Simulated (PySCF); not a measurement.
B(F)(OH)2(NH3) (BFH₅NO₂), SMILES N.OB(O)F (of its parts, which are bonded in the computed structure), neutral, multiplicity 1.

Geometry: B3LYP-D3(BJ)/def2-SVP. The structure was generated by enumeration; whether it is a known compound was not checked. One conformer was computed; it need not be the lowest.

These are B3LYP/def2-TZVP (PySCF) values and carry that method's errors.

```yaml
total_energy: -333.23860 hartree
highest_occupied_level: -7.80 eV
lowest_empty_level: -0.18 eV
orbital_gap: 7.62 eV
dipole_moment: 3.94 D
quadrupole, principal values (traceless, Buckingham form, about the centre of nuclear charge): -10.16, -1.93, 12.09 D·Å
mean_static_polarisability: 33.7 bohr³ (4.99 Å³)
polarisability_principal_values: 31.1, 34.0, 35.9 bohr³
```
